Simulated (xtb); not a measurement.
xtb input (GFN2-xTB):

```bash
xtb mol.xyz --gfn 2 --ohess tight --chrg 1 --uhf 0
```
mol.xyz:
```
6

C      2.06218833    -0.05560154     0.19784243
C      0.93632077     0.04876978    -0.20498484
C     -0.49172243    -0.01035644    -0.04297439
H     -0.83269802    -0.78365597    -0.74034352
H     -0.84622588    -0.28595047     0.99808158
H     -0.83854925     1.06221305    -0.18911507
```

Output:

```
-----------------------------------------------------------
     |                   =====================                   |
     |                           x T B                           |
     |                   =====================                   |
     |                         S. Grimme                         |
     |          Mulliken Center for Theoretical Chemistry        |
     |                    University of Bonn                     |
      -----------------------------------------------------------

   xtb is free software: you can redistribute it and/or modify it under
   the terms of the GNU Lesser General Public License as published by
   the Free Software Foundation, either version 3 of the License, or
   (at your option) any later version.

   xtb is distributed in the hope that it will be useful,
   but WITHOUT ANY WARRANTY; without even the implied warranty of
   MERCHANTABILITY or FITNESS FOR A PARTICULAR PURPOSE.  See the
   GNU Lesser General Public License for more details.

   Cite this work as:
   * C. Bannwarth, E. Caldeweyher, S. Ehlert, A. Hansen, P. Pracht,
     J. Seibert, S. Spicher, S. Grimme, WIREs Comput. Mol. Sci., 2020, 11,
     e01493. DOI: 10.1002/wcms.1493

   for GFN2-xTB:
   * C. Bannwarth, S. Ehlert and S. Grimme., J. Chem. Theory Comput., 2019,
     15, 1652-1671. DOI: 10.1021/acs.jctc.8b01176
   for GFN1-xTB:
   * S. Grimme, C. Bannwarth, P. Shushkov, J. Chem. Theory Comput., 2017,
     13, 1989-2009. DOI: 10.1021/acs.jctc.7b00118
   for GFN0-xTB:
   * P. Pracht, E. Caldeweyher, S. Ehlert, S. Grimme, ChemRxiv, 2019, preprint.
     DOI: 10.26434/chemrxiv.8326202.v1
   for GFN-FF:
   * S. Spicher and S. Grimme, Angew. Chem. Int. Ed., 2020, 59, 15665-15673.
     DOI: 10.1002/anie.202004239

   for ALPB and GBSA implicit solvation:
   * S. Ehlert, M. Stahn, S. Spicher, S. Grimme, J. Chem. Theory Comput.,
     2021, 17, 4250-4261. DOI: 10.1021/acs.jctc.1c00471

   for ddCOSMO and CPCM-X implicit solvation:
   * M. Stahn, S. Ehlert, S. Grimme, J. Phys. Chem. A,
     2023, XX, XXXX-XXXX. DOI: 10.1021/acs.jpca.3c04382

   for DFT-D4:
   * E. Caldeweyher, C. Bannwarth and S. Grimme, J. Chem. Phys., 2017,
     147, 034112. DOI: 10.1063/1.4993215
   * E. Caldeweyher, S. Ehlert, A. Hansen, H. Neugebauer, S. Spicher,
     C. Bannwarth and S. Grimme, J. Chem. Phys., 2019, 150, 154122.
     DOI: 10.1063/1.5090222
   * E. Caldeweyher, J.-M. Mewes, S. Ehlert and S. Grimme, Phys. Chem. Chem. Phys.
     2020, 22, 8499-8512. DOI: 10.1039/D0CP00502A

   for sTDA-xTB:
   * S. Grimme and C. Bannwarth, J. Chem. Phys., 2016, 145, 054103.
     DOI: 10.1063/1.4959605

   in the mass-spec context:
   * V. Asgeirsson, C. Bauer and S. Grimme, Chem. Sci., 2017, 8, 4879.
[...]
           -------------------------------------------------

      molecular mass/u    :       39.0560300
   center of mass at/Å    :        0.7038568       0.0001646      -0.0093358
  moments of inertia/u·Å² :        0.4220572E+01   0.4828335E+02   0.4895326E+02
rotational constants/cm⁻¹ :        0.3994158E+01   0.3491397E+00   0.3443618E+00

 * 5 selected distances

     #   Z          #   Z                                           value/Å
     1   6 C        2   6 C                                       1.2003301
     2   6 C        3   6 C                                       1.4235289 (max)
     3   6 C        4   1 H                                       1.1016208
     3   6 C        5   1 H                                       1.1009375 (min)
     3   6 C        6   1 H                                       1.1031555

 * 2 distinct bonds (by element types)

   Z      Z             #   av. dist./Å        max./Å        min./Å
   1 H    6 C           3     1.1019046     1.1031555     1.1009375
   6 C    6 C           2     1.3119295     1.4235289     1.2003301

           -------------------------------------------------
          |               Frequency Printout                |
           -------------------------------------------------
 projected vibrational frequencies (cm⁻¹)
eigval :       -0.00    -0.00    -0.00    -0.00     0.00     0.00
eigval :      104.36   317.11   772.03   849.35  1043.99  1132.45
eigval :     1234.52  1276.20  2107.82  2834.25  2880.92  2887.46
 reduced masses (amu)
   1:  9.02   2:  9.75   3: 10.49   4: 11.81   5:  4.93   6: 10.86   7:  9.45   8: 10.64
   9:  2.73  10:  3.32  11:  9.62  12:  2.84  13:  3.23  14:  1.41  15: 11.91  16:  1.75
  17:  1.83  18:  1.60
 IR intensities (km·mol⁻¹)
   1: 21.17   2: 22.96   3:  1.75   4:  9.97   5:  3.43   6: 23.01   7: 57.28   8: 39.75
   9:270.44  10:163.30  11: 12.22  12:462.29  13: 20.50  14: 84.47  15:224.42  16:152.33
  17:178.88  18:202.96
 Raman intensities (Ä⁴*amu⁻¹)
   1:  0.00   2:  0.00   3:  0.00   4:  0.00   5:  0.00   6:  0.00   7:  0.00   8:  0.00
   9:  0.00  10:  0.00  11:  0.00  12:  0.00  13:  0.00  14:  0.00  15:  0.00  16:  0.00
  17:  0.00  18:  0.00
 output can be read by thermo (or use thermo option).
 writing <g98.out> molden fake output.
 recommended (thermochemical) frequency scaling factor: 1.0
           -------------------------------------------------
          |             Thermodynamic Functions             |
Molecule has the following symmetry elements: (sigma)
It seems to be the Cs point group
Note: The following floating-point exceptions are signalling: IEEE_DENORMAL
normal termination of xtb
           -------------------------------------------------

cs  symmetry found (for desy threshold:  0.10E+00) used in thermo

          ...................................................
          :                      SETUP                      :
          :.................................................:
          :  # frequencies                          12      :
          :  # imaginary freq.                       0      :
          :  linear?                             false      :
          :  only rotor calc.                    false      :
          :  symmetry                               cs      :
          :  rotational number                       1      :
          :  scaling factor                  1.0000000      :
          :  rotor cutoff                   50.0000000 cm⁻¹ :
          :  imag. cutoff                  -20.0000000 cm⁻¹ :
          :.................................................:

    mode    ω/cm⁻¹     T·S(HO)/kcal·mol⁻¹    T·S(FR)/kcal·mol⁻¹   T·S(vib)
   ------------------------------------------------------------------------
       1    104.36    -1.00513 ( 94.99%)    -0.83716 (  5.01%)    -0.99672
   ------------------------------------------------------------------------

   temp. (K)  partition function   enthalpy   heat capacity  entropy
                                   cal/mol     cal/K/mol   cal/K/mol   J/K/mol
 298.15  VIB   3.41                  852.169      5.747      5.270
         ROT  0.763E+04              888.752      2.981     20.747
         INT  0.260E+05             1740.922      8.728     26.017
         TR   0.236E+27             1481.254      4.968     36.899
         TOT                        3222.1756    13.6959    62.9157   263.2391

       T/K    H(0)-H(T)+PV         H(T)/Eh          T*S/Eh         G(T)/Eh
   ------------------------------------------------------------------------
    298.15    0.513486E-02    0.448672E-01    0.298933E-01    0.149739E-01
   ------------------------------------------------------------------------

         :::::::::::::::::::::::::::::::::::::::::::::::::::::
         ::                  THERMODYNAMIC                  ::
         :::::::::::::::::::::::::::::::::::::::::::::::::::::
         :: total free energy          -7.197778975539 Eh   ::
         ::.................................................::
         :: total energy               -7.212752913298 Eh   ::
         :: zero point energy           0.039732332588 Eh   ::
         :: G(RRHO) w/o ZPVE           -0.024758394829 Eh   ::
         :: G(RRHO) contrib.            0.014973937760 Eh   ::
         :::::::::::::::::::::::::::::::::::::::::::::::::::::

optimized geometry written to: xtbopt.xyz

           -------------------------------------------------
          | TOTAL ENERGY               -7.212752913298 Eh   |
          | TOTAL ENTHALPY             -7.167885717025 Eh   |
          | TOTAL FREE ENERGY          -7.197778975539 Eh   |
          | GRADIENT NORM               0.000368402364 Eh/α |
          | HOMO-LUMO GAP               0.855722160679 eV   |
           -------------------------------------------------

------------------------------------------------------------------------
------------------------------------------------------------------------
 total:
 SCF:
 ANC optimizer:
 analytical hessian:
```
